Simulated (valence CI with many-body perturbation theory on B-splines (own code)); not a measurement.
The numbers below are computed, except where a source is named.
# Energy levels of Fm XXXVIII

Level of theory: relativistic CI+MBPT: three valence electrons over a frozen Dirac-Fock core [Kr] 4d10 4f14, a basis of 9 s, 9 p, 8 d, 6 f, 3 g, 1 h functions for each j, with the one-electron correlation potential Σ1, the two-electron term Σ2, the three-electron term Σ3, Breit, model QED; selected CI, second order for the rest, scaled by the run's own slope (own B-spline code, finite nucleus).

The last digits are not significant, and no measured levels were compared; by estimate large intervals hold to a few tenths of a per cent, small ones and those within an open d or f shell to about a per cent. The list stops below the first excitations out of the core.

Levels 1 to 7 of 7, with energies above the lowest level, (5s^2 5p1/2) J=1/2. "Leading %" is the weight of the configuration and term that name the level; weights of strongly mixed levels are sums over their largest components and can fall short, so below about 35 % the name and the second component can differ from the true leading terms, or belong to a minority configuration. In the jj column 3d3/2^4 stands for four electrons in 3d with j = 3/2.

| No. | Configuration | Term | J | E (cm⁻¹) | Leading % | Second component | g | Leading jj |
| --- | --- | --- | --- | --- | --- | --- | --- | --- |
| 1 | 5s2 5p | 2P° | 1/2 | 0 | 100 |  | 0.661 | 5s^2 5p1/2 (100 %) |
| 2 | 5s 5p2 | 4P | 1/2 | 683660 | 52 | 31 % 5s 5p2 2S | 2.106 | 5s 5p1/2^2 (99 %) |
| 3 | 5s2 5p | 2P° | 3/2 | 1019000 | 99 |  | 1.331 | 5s^2 5p3/2 (99 %) |
| 4 | 5s 5p2 | 4P | 3/2 | 1622800 | 89 | 9 % 5s 5p2 2D | 1.640 | 5s 5p1/2 5p3/2 (100 %) |
| 5 | 5s 5p2 | 2D | 5/2 | 1673400 | 62 | 37 % 5s 5p2 4P | 1.346 | 5s 5p1/2 5p3/2 (99 %) |
| 6 | 5s 5p2 | 2D | 3/2 | 1737200 | 60 | 36 % 5s 5p2 2P | 1.009 | 5s 5p1/2 5p3/2 (97 %) |
| 7 | 5s 5p2 | 2P | 1/2 | 1743200 | 69 | 30 % 5s 5p2 4P | 1.277 | 5s 5p1/2 5p3/2 (99 %) |

The ionisation energy to 5s2 1S_0 of the next ion comes out as 1431.7 eV (NIST: 1420 ± 70 eV (theoretical)). All 7 levels together are meant to be complete up to 2063700 cm⁻¹.

The run behind this took 75 s of wall time on one thread of Arm Neoverse V2. The host was shared with other jobs.
